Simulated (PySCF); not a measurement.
Isomers of C5H6N2S, one GFN2-xTB conformer each. Single-point energies are computed at PBE0/pcSseg-1 (PySCF, gas phase, no added dispersion term), electronic only.

```json
{"SMILES": "c1snnc1C1CC1", "GFN2-xTB relative energy (kJ/mol)": "84.8"}
{"SMILES": "c1nsc(C2CC2)n1", "GFN2-xTB relative energy (kJ/mol)": "0.0"}
```

Conformers: `[cH:1]1[s:2][n:3][n:4][c:5]1[CH:6]1[CH2:7][CH2:8]1` with N4–C5–C6–C7 35°; `[cH:1]1[n:2][s:3][c:4]([CH:5]2[CH2:6][CH2:7]2)[n:8]1` with S3–C4–C5–C6 -35°.

Problem. What does PBE0/pcSseg-1 give for the same structures?

Solution. 
```
        SMILES  PBE0/pcSseg-1 E (Eh)  PBE0/pcSseg-1 (kJ/mol)  GFN2-xTB (kJ/mol)  point group
c1nsc(C2CC2)n1            -701.25331                     0.0                0.0           Cs
  c1snnc1C1CC1            -701.22040                    86.4               84.8           Cs
```

Both levels put the same isomer lowest. As drawn, the higher has an N–N linkage, which the lower lacks.

Problem. Which frontier levels, dipoles and rotational constants go with these structures?

Solution. 
```
        SMILES  HOMO (eV, PBE0/pcSseg-1)  LUMO (eV)  dipole (D)      A, B, C (MHz)
c1nsc(C2CC2)n1                     -7.50      -1.18        2.84   4354, 1376, 1138
  c1snnc1C1CC1                     -7.31      -1.43        3.45  5700, 1103, 996.3
```

Time and hardware: of two timed runs behind this (PBE0/pcSseg-1 NMR shielding; inputs of 14 atoms), the shorter needed 20 s of wall time and the longer 24 s, on one thread of Arm Neoverse V2 or Intel Xeon 6975P-C. The hosts were shared with other jobs, which can slow a run.
